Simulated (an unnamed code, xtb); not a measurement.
Breaking the N5–H6 bond in BH6N (SMILES B.N) (multiplicity 1 held, fragments rigid). Energies count from the point at 1.016 Å.
Geometry at that point (charge 0, multiplicity 1):
```xyz
8

B      0.2411     0.7165     0.5414
H      1.0605     0.2665     1.3068
H      0.6902     1.5428    -0.2170
H     -0.7851     1.0601     1.0786
N     -0.1889    -0.5612    -0.4241
H     -0.5824    -1.3176     0.1283
H      0.6167    -0.9253    -0.9248
H     -0.8834    -0.2803    -1.1103
```

| level | energy at R = 3.251 Å (kJ/mol) | cost |
|---|---|---|
| GFN2-xTB | 464.5 | - |
| R-HF/cc-pVDZ | 874.4 | - |
| U-HF/cc-pVDZ | 390.9 | - |
| R-MP2/cc-pVDZ | 580.8 | - |
| U-MP2/cc-pVDZ | 495.1 | - |
| R-SCS-MP2/cc-pVDZ | 546.3 | - |
| U-SCS-MP2/cc-pVDZ | 496.1 | - |
| R-CCSD/cc-pVDZ | 544.8 | - |
| U-CCSD/cc-pVDZ | 480.0 | - |
| R-CCSD(T)/cc-pVDZ | 450.9 | - |
| U-CCSD(T)/cc-pVDZ | 480.3 | - |
| R-CCSDT/cc-pVDZ | 481.6 | - |
| R-CCSDT(Q)/cc-pVDZ | 474.5 | - |
| CASSCF(2,2)/cc-pVDZ | 449.0 | - |
| SC-NEVPT2 on CASSCF(2,2)/cc-pVDZ | 492.8 | ×1 |
| FIC-NEVPT4(SD) on CASSCF(2,2)/cc-pVDZ | 486.1 | ×1 |
| FIC-MRCISD on CASSCF(2,2)/cc-pVDZ | 483.3 | - |
| FIC-MRCISD+Q on CASSCF(2,2)/cc-pVDZ | 482.5 | ×1 |

The rows run from 390.9 (U-HF/cc-pVDZ) to 874.4 kJ/mol (R-HF/cc-pVDZ). In cc-pVDZ the value moves R-HF 874.4, R-MP2 580.8, R-CCSD 544.8, R-CCSD(T) 450.9, a shift of -423.5 from R-HF to R-CCSD(T). At this distance the closed-shell reference no longer describes the bond: R-CCSD ends too high (544.8) and R-CCSD(T) overcorrects to too low a value (450.9), beside 480.3 from U-CCSD(T) and 482.5 from FIC-MRCISD+Q, which is a failure of these two restricted methods and not the bond's true energy.

Restricted levels (R-, RO-) in cc, def2 and unpolarised 6-31G sets keep to the state of the molecule at rest. Unrestricted levels (U-) break spin symmetry where that is lower. Active spaces are followed from a long bond inwards. Curves can end on different states.

Frozen-core correlation.

Doubts at one or more of the structures used: a restricted determinant that unrestricted orbitals would lower (R-HF/cc-pVDZ, R-MP2/cc-pVDZ, R-SCS-MP2/cc-pVDZ, R-CCSD/cc-pVDZ, R-CCSD(T)/cc-pVDZ, R-CCSDT/cc-pVDZ, R-CCSDT(Q)/cc-pVDZ); a spin-contaminated determinant (U-HF/cc-pVDZ, U-MP2/cc-pVDZ, U-SCS-MP2/cc-pVDZ, U-CCSD/cc-pVDZ, U-CCSD(T)/cc-pVDZ); other coupled-cluster roots lie near (R-CCSD/cc-pVDZ, R-CCSD(T)/cc-pVDZ, R-CCSDT/cc-pVDZ, R-CCSDT(Q)/cc-pVDZ).

The values were computed with the unnamed code; xtb for the GFN methods.  The GFN methods have no spin term and hold the electronic entropy of 300 K.

Costs are rough ratios of core time to SC-NEVPT2 on CASSCF(2,2)/cc-pVDZ (about 1.7 s over the structures, on one shared machine); a dash marks a level with no comparable run of its own.
